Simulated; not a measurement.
Program: an electronic-structure code.

Input:

```yaml
crystal:
  periodic: [false, false, false]
  atoms:
    - { symbol: B, position_ang: [-0.660774, 2.145711, 0.676191] }
    - { symbol: Si, position_ang: [-0.939062, 0.3856, -0.253936] }
    - { symbol: C, position_ang: [0.547878, -0.80813, 0.067215] }
    - { symbol: "N", position_ang: [0.494188, -1.964567, -0.786219] }
    - { symbol: O, position_ang: [1.728068, -0.064954, -0.294925] }
    - { symbol: H, position_ang: [0.414087, 2.467753, 1.157019] }
    - { symbol: H, position_ang: [-1.560929, 2.960196, 0.766322] }
    - { symbol: H, position_ang: [-0.962669, 0.680676, -1.735724] }
    - { symbol: H, position_ang: [-2.279998, -0.232666, 0.096237] }
    - { symbol: H, position_ang: [0.60828, -1.047916, 1.167515] }
    - { symbol: H, position_ang: [1.138026, -2.701966, -0.471739] }
    - { symbol: H, position_ang: [-0.447866, -2.364669, -0.837306] }
    - { symbol: H, position_ang: [1.941169, 0.510133, 0.464051] }
basis:
  gaussian: { orbitals: def2-SVP }
hamiltonian:
  xc: pbe
  dispersion: d4
neb:
  order_check: false
  images: 0
  f_tol: 0.05
  max_iterations: 6
  final_atoms:
    - { symbol: B, position_ang: [-0.46911768, 0.69328035, 1.16810243] }
    - { symbol: Si, position_ang: [-1.18187399, 0.59872087, -0.85918042] }
    - { symbol: C, position_ang: [-0.73413387, -0.61485273, 0.42721611] }
    - { symbol: "N", position_ang: [-0.0822486, -1.77323919, 0.40298673] }
    - { symbol: O, position_ang: [2.13183504, 0.14370817, -0.69073797] }
    - { symbol: H, position_ang: [0.58138689, 0.94214493, 1.74985839] }
    - { symbol: H, position_ang: [-1.43912932, 1.40686679, 1.39071157] }
    - { symbol: H, position_ang: [-0.64946038, 0.36526531, -2.25171528] }
    - { symbol: H, position_ang: [-2.57877907, 1.13217396, -0.87991351] }
    - { symbol: H, position_ang: [2.18065771, 0.9260494, -1.27037022] }
    - { symbol: H, position_ang: [0.59832507, -2.00563511, 1.13451943] }
    - { symbol: H, position_ang: [-0.06939575, -2.37150434, -0.42656516] }
    - { symbol: H, position_ang: [1.73233196, 0.52222259, 0.11978889] }
  initial_path:
    images:
      - { positions_ang: [[-0.660774, 2.145711, 0.676191], [-0.939062, 0.3856, -0.253936], [0.547878, -0.80813, 0.067215], [0.494188, -1.964567, -0.786219], [1.728068, -0.064954, -0.294925], [0.414087, 2.467753, 1.157019], [-1.560929, 2.960196, 0.766322], [-0.962669, 0.680676, -1.735724], [-2.279998, -0.232666, 0.096237], [0.60828, -1.047916, 1.167515], [1.138026, -2.701966, -0.471739], [-0.447866, -2.364669, -0.837306], [1.941169, 0.510133, 0.464051]] }
      - { positions_ang: [[-0.67732853, 2.12958803, 0.68482956], [-0.9386224, 0.40692698, -0.27560951], [0.51809427, -0.78800375, 0.07130858], [0.46020761, -1.96078629, -0.75570263], [1.7181678, -0.08420593, -0.28429647], [0.34547061, 2.4206464, 1.22646241], [-1.55681756, 2.96593397, 0.72468402], [-0.92635677, 0.71465931, -1.74683847], [-2.27182003, -0.20846718, 0.06329672], [0.7880364, -1.0874185, 1.01340131], [1.11575891, -2.68024145, -0.45034798], [-0.47907611, -2.37372301, -0.72410046], [1.92468379, 0.51029241, 0.46761391]] }
      - { positions_ang: [[-0.69388305, 2.11346505, 0.69346812], [-0.9381828, 0.42825396, -0.29728302], [0.48831054, -0.7678775, 0.07540217], [0.42622723, -1.95700558, -0.72518626], [1.7082676, -0.10345786, -0.27366795], [0.27685423, 2.3735398, 1.29590582], [-1.55270612, 2.97167194, 0.68304604], [-0.89004453, 0.74864263, -1.75795295], [-2.26364207, -0.18426835, 0.03035645], [0.96779279, -1.126921, 0.85928763], [1.09349182, -2.6585169, -0.42895696], [-0.51028622, -2.38277702, -0.61089492], [1.90819859, 0.51045182, 0.47117683]] }
      - { positions_ang: [[-0.71043758, 2.09734208, 0.70210668], [-0.9377432, 0.44958094, -0.31895653], [0.4585268, -0.74775124, 0.07949575], [0.39224684, -1.95322488, -0.69466989], [1.6983674, -0.12270978, -0.26303942], [0.20823784, 2.32643321, 1.36534923], [-1.54859468, 2.97740991, 0.64140807], [-0.8537323, 0.78262594, -1.76906742], [-2.2554641, -0.16006953, -0.00258383], [1.14754919, -1.1664235, 0.70517394], [1.07122473, -2.63679235, -0.40756594], [-0.54149632, -2.39183102, -0.49768938], [1.89171338, 0.51061123, 0.47473974]] }
      - { positions_ang: [[-0.72699211, 2.0812191, 0.71074524], [-0.9373036, 0.47090792, -0.34063004], [0.42874307, -0.72762499, 0.08358933], [0.35826645, -1.94944417, -0.66415352], [1.6884672, -0.14196171, -0.25241089], [0.13962145, 2.27932661, 1.43479264], [-1.54448324, 2.98314788, 0.59977009], [-0.81742006, 0.81660926, -1.78018189], [-2.24728614, -0.13587071, -0.0355241], [1.32730559, -1.20592601, 0.55106025], [1.04895764, -2.6150678, -0.38617492], [-0.57270643, -2.40088503, -0.38448384], [1.87522817, 0.51077065, 0.47830265]] }
      - { positions_ang: [[-0.74354663, 2.06509613, 0.7193838], [-0.936864, 0.4922349, -0.36230355], [0.39895934, -0.70749874, 0.08768292], [0.32428606, -1.94566346, -0.63363715], [1.678567, -0.16121364, -0.24178236], [0.07100506, 2.23222001, 1.50423605], [-1.5403718, 2.98888584, 0.55813211], [-0.78110783, 0.85059257, -1.79129637], [-2.23910817, -0.11167188, -0.06846438], [1.50706198, -1.24542851, 0.39694656], [1.02669055, -2.59334325, -0.36478391], [-0.60391654, -2.40993904, -0.2712783], [1.85874297, 0.51093006, 0.48186557]] }
      - { positions_ang: [[-0.68866084, 1.79073297, 0.80912753], [-0.985866, 0.5135321, -0.46167892], [0.1723407, -0.68896954, 0.15558956], [0.24297913, -1.91117861, -0.42631237], [1.7692206, -0.10022928, -0.33157348], [0.17308143, 1.974205, 1.55336052], [-1.5201233, 2.67248203, 0.724648], [-0.75477834, 0.75352712, -1.88338015], [-2.30704235, 0.13709729, -0.2307542], [1.64178113, -0.81113293, 0.06348321], [0.94101746, -2.47580162, -0.06492324], [-0.49701238, -2.4022521, -0.30233567], [1.83346077, 0.51318856, 0.40945023]] }
      - { positions_ang: [[-0.63377505, 1.51636982, 0.89887126], [-1.034868, 0.53482929, -0.5610543], [-0.05427795, -0.67044033, 0.22349619], [0.1616722, -1.87669375, -0.2189876], [1.85987421, -0.03924491, -0.42136461], [0.27515779, 1.71618998, 1.60248498], [-1.4998748, 2.35607822, 0.89116389], [-0.72844885, 0.65646167, -1.97546393], [-2.37497653, 0.38586645, -0.39304403], [1.77650028, -0.37683735, -0.26998015], [0.85534436, -2.35825999, 0.23493743], [-0.39010822, -2.39456516, -0.33339304], [1.80817857, 0.51544707, 0.3370349]] }
      - { positions_ang: [[-0.57888926, 1.24200666, 0.98861498], [-1.08387, 0.55612648, -0.66042967], [-0.28089659, -0.65191113, 0.29140283], [0.08036526, -1.8422089, -0.01166282], [1.95052782, 0.02173945, -0.51115573], [0.37723416, 1.45817496, 1.65160945], [-1.47962631, 2.03967441, 1.05767979], [-0.70211936, 0.55939621, -2.06754772], [-2.44291071, 0.63463562, -0.55533386], [1.91121942, 0.05745823, -0.6034435], [0.76967126, -2.24071836, 0.5347981], [-0.28320406, -2.38687822, -0.36445042], [1.78289637, 0.51770558, 0.26461956]] }
      - { positions_ang: [[-0.52400347, 0.9676435, 1.07835871], [-1.132872, 0.57742368, -0.75980505], [-0.50751523, -0.63338193, 0.35930947], [-0.00094167, -1.80772404, 0.19566195], [2.04118143, 0.08272381, -0.60094685], [0.47931052, 1.20015995, 1.70073392], [-1.45937781, 1.7232706, 1.22419568], [-0.67578987, 0.46233076, -2.1596315], [-2.51084489, 0.88340479, -0.71762368], [2.04593857, 0.49175382, -0.93690686], [0.68399816, -2.12317674, 0.83465876], [-0.1762999, -2.37919128, -0.39550779], [1.75761416, 0.51996408, 0.19220423]] }
      - { positions_ang: [[-0.46911768, 0.69328035, 1.16810243], [-1.18187399, 0.59872087, -0.85918042], [-0.73413387, -0.61485273, 0.42721611], [-0.0822486, -1.77323919, 0.40298673], [2.13183504, 0.14370817, -0.69073797], [0.58138689, 0.94214493, 1.74985839], [-1.43912932, 1.40686679, 1.39071157], [-0.64946038, 0.36526531, -2.25171528], [-2.57877907, 1.13217396, -0.87991351], [2.18065771, 0.9260494, -1.27037022], [0.59832507, -2.00563511, 1.13451943], [-0.06939575, -2.37150434, -0.42656516], [1.73233196, 0.52222259, 0.11978889]] }
```

Launched with:

```bash
$ dft run input.yaml --threads 2 --pin off --max-ram 3072MiB --backend cpu --events-out ev --progress --plain --runs-dir out
```

Problem. Does this input run?

Solution. The program refused the input.

```
Error: 2 input errors — fix all and re-run
  1. invalid value for `neb.images`: must be ≥ 1; got 0
  2. invalid value for `neb.initial_path`: its number of entries is 11 where neb.images is 0 — a listed band holds both endpoints and every movable image in path order, neb.images + 2 = 2 entries, and is never re-spaced: set neb.images to 9, or list 2 entries
```

The PBE-D4/def2-SVP path search behind this (13 atoms in its input) lasted 0.02 s of wall time on 2 threads of AMD EPYC 9R45 (Zen 5). The host was shared with other jobs. The program was a development build.
